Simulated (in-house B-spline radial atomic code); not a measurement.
Orbital energies and mean radii along the 72-electron series, configuration 1s2 2s2 2p6 3s2 3p6 3d10 4s2 4p6 4d10 4f14 5s2 5p6 5d3/2(4). The effective charge is n√(-2ε), a non-relativistic measure. Computed with a radial B-spline atomic code at the basis-set limit: Dirac-Hartree-Fock, jj configuration that fills j = l - 1/2 first, finite nuclei.

For ions that NIST doesn't list, the configuration is carried over from the isoelectronic series.

```csv
ion,Z,energy of 4d5/2 (Eh),mean radius of 4d5/2 (bohr),energy of 4d3/2 (Eh),mean radius of 4d3/2 (bohr),energy of 5p1/2 (Eh),mean radius of 5p1/2 (bohr),effective charge of 4d5/2
Cf26+,98,-59.384,0.32557,-61.795,0.31438,-35.855,0.58259,43.592
Es27+,99,-62.268,0.3205,-64.812,0.30932,-37.935,0.56997,44.638
Fm28+,100,-65.217,0.31559,-67.898,0.3044,-40.076,0.55781,45.683
Md29+,101,-68.229,0.31081,-71.055,0.29963,-42.279,0.54608,46.726
No30+,102,-71.305,0.30618,-74.281,0.29499,-44.544,0.53475,47.768
Lr31+,103,-74.446,0.30168,-77.578,0.29048,-46.873,0.5238,48.808
Rf32+,104,-77.65,0.2973,-80.944,0.28609,-49.267,0.5132,49.848
Db33+,105,-80.918,0.29305,-84.38,0.28183,-51.727,0.50293,50.886
Sg34+,106,-84.249,0.28891,-87.887,0.27768,-54.254,0.49298,51.923
Bh35+,107,-87.643,0.28489,-91.464,0.27364,-56.85,0.48332,52.958
Hs36+,108,-91.101,0.28097,-95.111,0.26971,-59.516,0.47394,53.993
Mt37+,109,?,?,?,?,?,?,?
Ds38+,110,-98.208,0.27345,-102.62,0.26215,-65.064,0.45596,56.059
Rg39+,111,-101.86,0.26983,-106.48,0.25851,-67.95,0.44733,57.091
Cn40+,112,-105.57,0.26631,-110.41,0.25496,-70.913,0.43892,58.122
Fl42+,114,-113.18,0.25952,-118.48,0.24812,-77.077,0.42271,60.18
Mc43+,115,?,?,?,?,?,?,?
Lv44+,116,-121.04,0.25307,-126.83,0.24161,-83.574,0.40726,62.235
Ts45+,117,?,?,?,?,?,?,?
Og46+,118,-129.15,0.24692,-135.47,0.2354,-90.425,0.39246,64.287
```

Q: Fill in the row of Mt37+.

A: energy of 4d5/2 (Eh): -94.623; mean radius of 4d5/2 (bohr): 0.27716; energy of 4d3/2 (Eh): -98.829; mean radius of 4d3/2 (bohr): 0.26588; energy of 5p1/2 (Eh): -62.254; mean radius of 5p1/2 (bohr): 0.46483; effective charge of 4d5/2: 55.027.

Q: Fill in the row of Mc43+.

A: energy of 4d5/2 (Eh): -117.08; mean radius of 4d5/2 (bohr): 0.25625; energy of 4d3/2 (Eh): -122.62; mean radius of 4d3/2 (bohr): 0.24483; energy of 5p1/2 (Eh): -80.283; mean radius of 5p1/2 (bohr): 0.4149; effective charge of 4d5/2: 61.208.

Q: Fill in the row of Ts45+.

A: energy of 4d5/2 (Eh): -125.06; mean radius of 4d5/2 (bohr): 0.24996; energy of 4d3/2 (Eh): -131.12; mean radius of 4d3/2 (bohr): 0.23847; energy of 5p1/2 (Eh): -86.954; mean radius of 5p1/2 (bohr): 0.39978; effective charge of 4d5/2: 63.262.

Q: How does the screening of 4d5/2 change?

A: Z less the effective charge goes from 54.41 at Z = 98 to 53.71 at Z = 118.

Time and hardware: 20 timed runs behind this took 0.64 to 1.2 s of wall time each (median 1 s), on one thread (processor not recorded).
